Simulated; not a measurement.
`S[CH2][GaH2]` + `PP` → `P[PH][GaH2]` + CH₃SH at 500 K and 1 bar (ligand exchange at a Ga–C bond).

Gas-phase electronic energies from the program, PBE0-D4/def2-TZVP geometries. CBS: MP2 limit from def2 TZ/QZ plus the TZ coupled-cluster correction, frozen cores. This one scheme is used for every species. For Ga outer-core shells are correlated without core-valence functions, which leaves a few kJ/mol of doubt a bond. Scalar relativity is left out up to krypton. One conformer a species, not always the lowest. Close contacts that the SMILES don't draw, and that count in the energies: Ga···S 2.62 Å in `S[CH2][GaH2]`.

```
       species  CCSD(T)/CBS energy (Eh)  H − E (kJ/mol)  S (J/(mol·K))
`S[CH2][GaH2]`              -2362.75499           167.7          362.8
          `PP`               -684.26248           120.2          310.6
 `P[PH][GaH2]`              -2608.80809           150.3          390.6
         CH₃SH               -438.22835           145.1          283.7
```

H − E and S are ideal-gas, rigid-rotor, harmonic terms from PBE0-D4/def2-TZVP, for one conformer and one mirror image of each species. 1 Eh = 2625.50 kJ/mol, R = 8.31446 J/(mol·K).

By hand: ΔE, ΔH, ΔS and ΔG.

ΔE = (-2608.80809) + (-438.22835) − (-2362.75499) − (-684.26248) = -0.01897 Eh = -49.8 kJ/mol. Δ(H − E) = 150.3 + 145.1 − 167.7 − 120.2 = 7.5, so ΔH = -42.3 kJ/mol. ΔS = 390.6 + 283.7 − 362.8 − 310.6 = 0.9 J/(mol·K). ΔG = -42.3 − 500 × (0.9)/1000 = -42.8 kJ/mol.

By hand: the equilibrium constant, and the temperature at which ΔG would vanish if ΔH and ΔS stayed fixed.

log₁₀ K = −ΔG/(RT ln 10) = 4.5. ΔH and −TΔS have one sign here, so there is no such temperature. One of them is within its doubt of zero, so this could turn.

The number of gas molecules stays the same, so ΔS is small and ΔH decides. A doubt of 5 kJ/mol in ΔE shifts log₁₀ K by 0.5 here. Other conformers and mirror images would add mixing entropy, several J/(mol·K) or more a flexible species. These are equilibria of isolated gas molecules and say nothing of rates. Largest T1 diagnostic: 0.014 (customary marks: 0.02 for closed shells, 0.045 for open ones).

Wall-clock times of runs on species here (6 to 8 atoms): PBE0-D4/def2-TZVP relaxation (4 runs), 2.7 to 72 s each; PBE0-D4/def2-TZVP vibrational analysis (4 runs), 7.5 s to 1.8 min each. They ran on 2 to 4 threads of Arm Neoverse V2 or Intel Xeon 6975P-C (where recorded). Some hosts were shared, so the times are rough. The program was a development build.
